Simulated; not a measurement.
`O=[CH][AlH][C]#C[SeH]` + H₂O → `O=[CH][AlH][OH]` + `C#C[SeH]`  (formal hydrolysis of the Al–C bond)

Isolated molecules relaxed with PBE0-D4/def2-TZVP; ΔE leaves out vibrations. CCSD(T)/CBS is the MP2 limit (def2-TZVPP, def2-QZVPP) plus CCSD(T) − MP2 in def2-TZVPP, frozen cores. This one scheme is used for every species. Functionals use def2-TZVPP. B3LYP here is the variant with VWN-RPA as its local correlation; programs differ in this. HSE06 is defined as in plane-wave codes. For Se outer-core shells are correlated without core-valence functions, which leaves a few kJ/mol of doubt a bond. Scalar relativity is left out up to krypton. One conformer a species, not always the lowest.

`O=[CH][AlH][C]#C[SeH]`:

```xyz
9

O     0.899    2.314   -0.593
C     0.244    2.338    0.424
Al   -0.660    0.649    1.089
C    -0.310   -0.932    0.117
C    -0.065   -1.937   -0.528
Se    0.225   -3.495   -1.410
H     0.155    3.315    0.967
H    -1.612    0.653    2.352
H     1.124   -2.906   -2.417
```

H₂O:

Cartesian coordinates in Å:
```
O -0.225 -0.276 -0.157
H 0.366 0.325 -0.615
H -0.141 -0.049 0.772
```

`O=[CH][AlH][OH]`:

```xyz
7

O     1.207   -0.459   -2.021
C     0.888    0.292   -1.125
Al   -0.360   -0.417    0.288
O    -0.780    0.674    1.513
H     1.302    1.331   -1.134
H    -0.897   -1.902    0.232
H    -1.360    0.481    2.247
```

`C#C[SeH]`:

```xyz
5

C     1.116   -0.629   -0.250
C     0.022   -0.129   -0.209
Se   -1.662    0.565   -0.279
H     2.086   -1.067   -0.276
H    -1.562    1.260    1.014
```

| level | ΔE (kJ/mol) | difference from CCSD(T)/CBS |
| --- | --- | --- |
| r2SCANh-D4 | -69.8 | 0.6 |
| CAM-B3LYP-D4 | -80.8 | -10.4 |
| revPBE | -64.8 | 5.6 |
| BLYP | -76.3 | -5.9 |
| B3LYP | -77.3 | -6.9 |
| r2SCANh | -70.9 | -0.5 |
| r2SCAN0 | -72.0 | -1.6 |
| HSE06 | -67.8 | 2.6 |
| HF/def2-TZVPP | -80.2 | -9.8 |
| HF/def2-QZVPP | -80.8 | -10.4 |
| CCSD(T)/CBS | -70.4 | 0 |

Largest T1 diagnostic among the species: 0.015.

At CCSD(T), def2-SVP lies −4.5 kJ/mol from the extrapolated value and def2-TZVPP −1.0 kJ/mol. In def2-TZVPP, CCSD(T) changes the Hartree–Fock value by +8.8 kJ/mol (the triples alone add +3.1 kJ/mol) and MP2 changes it by +8.9 kJ/mol. The D4 term adds +4.3 kJ/mol with B3LYP and +2.7 kJ/mol with PBE0; it sums over pairs of atoms, weighted by their polarisabilities, and B3LYP, whose exchange is more repulsive, gets the larger term.

CCSD(T)/CBS has its own doubt, a few kJ/mol and more with outer-core shells, so smaller differences from it don't rank the levels.

Wall-clock times of runs on species here (3 to 9 atoms): CCSD(T)/def2-QZVPP single point, 1.4 s on 2 threads; PBE0-D4/def2-TZVPP single point (4 runs), 0.2 to 3.6 s each on 2 to 4 threads; B3LYP-D4/def2-TZVPP single point (4 runs), 0.25 to 5.5 s each on 2 to 4 threads; r2SCANh-D4/def2-TZVPP single point (4 runs), 0.4 to 6.5 s each on 2 to 4 threads; PBE0-D4/def2-TZVP relaxation (4 runs), 0.8 to 30 s each on 2 to 4 threads; PBE0-D4/def2-TZVP vibrational analysis (4 runs), 0.8 s to 3 min each on 2 to 4 threads. They ran on various AMD EPYC and Arm Neoverse processors (where recorded). Some hosts were shared with other jobs. The program was a development build.
